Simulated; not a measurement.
Isoelectronic series with 59 electrons, all held in the configuration [Xe] 4f3 6s2, which need not be the ground one along the series. All-electron calculation, Dirac Kohn-Sham, PBE, spin-unpolarised, spherical densities, finite nucleus; open shells are shared between the two j in proportion to 2j + 1; Fermi nuclear charge, rms radius of each element as measured or else 0.836 A^(1/3) + 0.57 fm. Program: a radial shooting solver on a logarithmic mesh with Libxc functionals. Total energies (hartree) and orbital eigenvalues (eV):

ion,E (hartree),4f7/2,4f5/2
Pr,-9242.1414,-1.1064,-1.4461
Gd5+,-11270.6557,-101.6988,-102.7076
Tm10+,-13538.3513,-259.0831,-261.1002
W15+,-16054.5968,-463.7715,-467.2732
Au20+,-18831.6753,-713.1293,-718.7197
Po25+,-21884.5037,-1005.877,-1014.298
Ac30+,-25231.6622,-1341.243,-1353.389
Pu35+,-28895.3752,-1718.698,-1735.627
Es40+,-32906.4927,-2137.808,-2160.754
Rf45+,-37299.0494,-2598.223,-2628.608
Mt50+,-42121.4855,-3099.578,-3139.023
Fl55+,-47434.6521,-3641.505,-3691.842

Time and hardware: 12 timed runs behind this needed 0.17 to 0.25 s of wall time each (median 0.17 s), on one thread (processor not recorded).
